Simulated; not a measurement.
Question: The berkelium ion Bk13+ is in [Hg] 5f(5/2: 2, 7/2: 0) 6p(1/2: 2, 3/2: 0). Method: Dirac Kohn-Sham, relativistic LDA (MacDonald-Vosko exchange, VWN5 correlation), spin-unpolarised, spherical densities, finite nucleus; Fermi nuclear charge, rms radius of each element as measured or else 0.836 A^(1/3) + 0.57 fm; computed with a radial shooting solver on a logarithmic mesh with Libxc functionals. Sub-shells are occupied by j as written (lower j first in brackets). One electron is removed from 6s1/2, 5d5/2, 5f5/2, 6p1/2 in turn, with full relaxation. Which removal costs least, and what does each cost?

Answer: 5f5/2 228.74 eV; 6p1/2 235.54 eV; 6s1/2 262.60 eV; 5d5/2 353.27 eV. The 5f5/2 electron leaves first.

Cost: 5 timed runs behind this took 0.2 to 0.21 s of wall time each (median 0.21 s), on one thread (processor not recorded).
